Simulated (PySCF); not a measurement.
## Spinor energies of Po²⁺ (polonium, charge +2)

Start: [Xe] 4f14 5d10 6s2 6p2; 6p1/2 filled at m_j = -1/2, +1/2. Calculated with PySCF 2.14 in x2c-TZVPall-2c (11s11p9d3f, 110 functions): generalised Hartree-Fock with the X2C-1e Hamiltonian and a Gaussian nucleus; one run each with spin-orbit coupling (SO) switched off, then screened by Boettger's factors.

```
spinor shell  electrons  ε, spin-free (eV)  ε, screened SO (eV)  weight of nominal j (screened SO)  rms radius, screened SO (bohr)
       1s1/2          2           -93663.3             -93617.4                              1.000                          0.0175
       2s1/2          2           -17083.3             -17068.1                              1.000                          0.0706
       2p1/2          2           -14599.2             -16382.2                              1.000                          0.0596
       3s1/2          2            -4235.6              -4229.9                              1.000                           0.180
       3p1/2          2            -3518.1              -3920.7                              1.000                           0.172
       3p3/2          4            -3518.1              -3360.3                              1.000                           0.189
       3d3/2          4            -2793.3              -2861.0                              1.000                           0.165
       3d5/2          6            -2793.3              -2743.0                              1.000                           0.170
       4s1/2          2            -1040.0              -1037.6                              1.000                           0.393
       4p1/2          2            -801.07              -901.46                              1.000                           0.396
       4p3/2          4            -801.07              -760.39                              1.000                           0.431
       4d3/2          4            -524.52              -539.16                              1.000                           0.437
       4d5/2          6            -524.52              -512.10                              1.000                           0.448
       4f5/2          6            -219.79              -221.56                              1.000                           0.465
       4f7/2          8            -219.79              -215.58                              1.000                           0.467
       5s1/2          2            -215.52              -214.21                              1.000                           0.865
       5p1/2          2            -144.91              -164.13                              1.000                           0.924
       5p3/2          4            -144.91              -135.95                              1.000                            1.01
       5d3/2          4            -60.994              -62.401                              1.000                            1.23
       5d5/2          6            -60.994              -58.350                              1.000                            1.26
       6s1/2          2            -38.245              -37.763                              1.000                            2.14
       6p1/2          2            -25.889              -26.825                              1.000                            2.50
```

Task: Where does 2p3/2 lie, and what is the 2p spin-orbit splitting (screened SO)?

Result: At -13921.3 eV, 2460.9 eV above 2p1/2.

```csv
quantity,spin-free,screened SO
E (hartree),-22174.06961,-22218.86648
M_J,0,0
⟨J²⟩,2.007,0.000
⟨L²⟩,2.004,1.523
⟨S²⟩,2.003,1.523
```

Breit and QED terms are absent; they matter most for the inner s and p1/2 levels.

Densities and radii are taken from the X2C orbitals without a picture-change correction, which distorts them close to the nucleus.

Without spin-orbit coupling the j labels of p, d and f shells carry no meaning; the spin-free column gives the mean over the occupied spinors of each nl shell.

Of two timed runs behind this, the shorter took 5.5 s of wall time and the longer 13 s, on one thread of Arm Neoverse V2. The hosts were shared with other jobs. Work shared with other runs, such as the integrals, isn't counted.
